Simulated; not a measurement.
Results of a calculation; reference values are marked as such.
All-electron atom: Es V in [Rn] 5f9 (the NIST ground configuration). Code: a radial shooting solver on a logarithmic mesh with Libxc functionals. Model: Dirac Kohn-Sham, AM05, spin-unpolarised, spherical densities, finite nucleus; open shells are shared between the two j in proportion to 2j + 1; Fermi nuclear charge, rms radius 5.85 fm (estimated from 0.836 A^(1/3) + 0.57 fm).

Normalised radial functions P(r) = r R(r) (large component), r in bohr:

```
   r/bohr * 5f7/2 (the largest magnitude, 1.05, reaches the edge; | marks zero)
  0.00122                             *
 0.001409                             *
 0.001628                             *
  0.00188                             *
 0.002188                             *
 0.002527                             *
 0.002919                             *
 0.003371                             *
 0.003924                             *
 0.004532                             *
 0.005234                             *
 0.006044                             *
 0.007037                             *
 0.008126                             *
 0.009385                             *
  0.01084                             *
  0.01262                             *
  0.01457                             *
  0.01683                             *
  0.01944                             *
  0.02263                             *
  0.02613                             *
  0.03018                             *
  0.03485                             *
  0.04057                             |*
  0.04686                             |*
  0.05412                             |*
   0.0625                             | *
  0.07276                             |  *
  0.08403                             |   *
  0.09704                             |     *
   0.1121                             |       *
   0.1305                             |         *
   0.1507                             |           *
    0.174                             |            *
    0.201                             |             *
    0.234                             |             *
   0.2702                             |           *
    0.312                             |       *
   0.3604                             | *
   0.4195                        *    |
   0.4845                 *           |
   0.5595           *                 |
   0.6462      *                      |
   0.7523   *                         |
   0.8688  *                          |
    1.003   *                         |
    1.159      *                      |
    1.349          *                  |
    1.558              *              |
    1.799                  *          |
    2.078                     *       |
    2.419                        *    |
    2.794                          *  |
    3.226                           * |
    3.726                            *|
    4.338                             *
     5.01                             *
```

5f7/2: eigenvalue -49.045 eV, 1 radial node at r = 0.380 bohr, <r> = 1.07 bohr, 90 % of the charge inside 1.67 bohr.

The run behind this took 0.21 s of wall time on one thread (processor not recorded).
